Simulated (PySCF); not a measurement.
**What settings do to a single point of [Tl(SH)2]+**

The sound run of [Tl(SH)2]+ (singlet) uses PySCF 2.14.0, RKS PBE, Tl def2-SVP with ECP60, S def2-SVP, H def2-SVP; non-relativistic Hamiltonian with scalar-relativistic core potentials where named; density fitting; no spin-orbit coupling, grid (50, 194), threshold 1e-8 Eh and 55 cycles, at the relaxed geometry:

```xyz
5

Tl   -0.2446    0.0000    0.0000
S    -0.3079    0.0775    2.4133
H     0.6717    1.0367    2.4464
S    -0.3079   -0.0775   -2.4133
H     0.6717   -1.0367   -2.4464
```

There Tl1 has a Mulliken charge of 0.57 e and the dipole about the centre of mass is 1.50 D. Each run below changes one thing and starts from free metal ions and neutral atoms unless it says otherwise; with 55 cycles, smearing, a level shift and second-order steps follow where DIIS fails, and their cycles count. Energy shifts count from the sound run.

```
                                          change    outcome  cycles  energy shift (eV)  largest force component (eV/Å)  charge on Tl1 (e)  dipole about the centre of mass (D)
charge changed by +1, spin kept, limit 95 cycles    refused       –                  –                               –                  –                                    –
                                  grid (40, 110)  converged       8             0.0393                            0.03               0.57                                 1.51
```

(1) One further run converged with energy shift (eV) 155.48, largest force component (eV/Å) 758.28, charge on Tl1 (e) 0.13, dipole about the centre of mass (D) 2.44. Which change was it?
A. start from a density of up to 30 smeared cycles (not counted)
B. all coordinates × 1.12
C. H5 put 0.5 Å from Tl1, limit 90 cycles

(2) And the other changes listed?

Unsound on purpose, so not properties of the compound: H5 put 0.5 Å from Tl1, limit 90 cycles.

Forces carry noise of the integration grid, about 0.01 to 0.03 eV/Å.

## Answers

(1) C.

(2) 
| change | outcome | cycles | energy shift (eV) | largest force component (eV/Å) | charge on Tl1 (e) | dipole about the centre of mass (D) |
| --- | --- | --- | --- | --- | --- | --- |
| all coordinates × 1.12 | converged | 8 | 1.03 | 1.89 | 0.66 | 1.59 |
| start from a density of up to 30 smeared cycles (not counted) | converged | 7 | 0.0000 | 0.00 | 0.57 | 1.50 |

Time and hardware: 6 of the runs behind this (PySCF; inputs of 5 atoms) needed 1.7 to 32 s of wall time each (median 2.1 s), on 2 threads of AMD EPYC 7B13 (Zen 3). The hosts were shared with other jobs, which can slow a run.
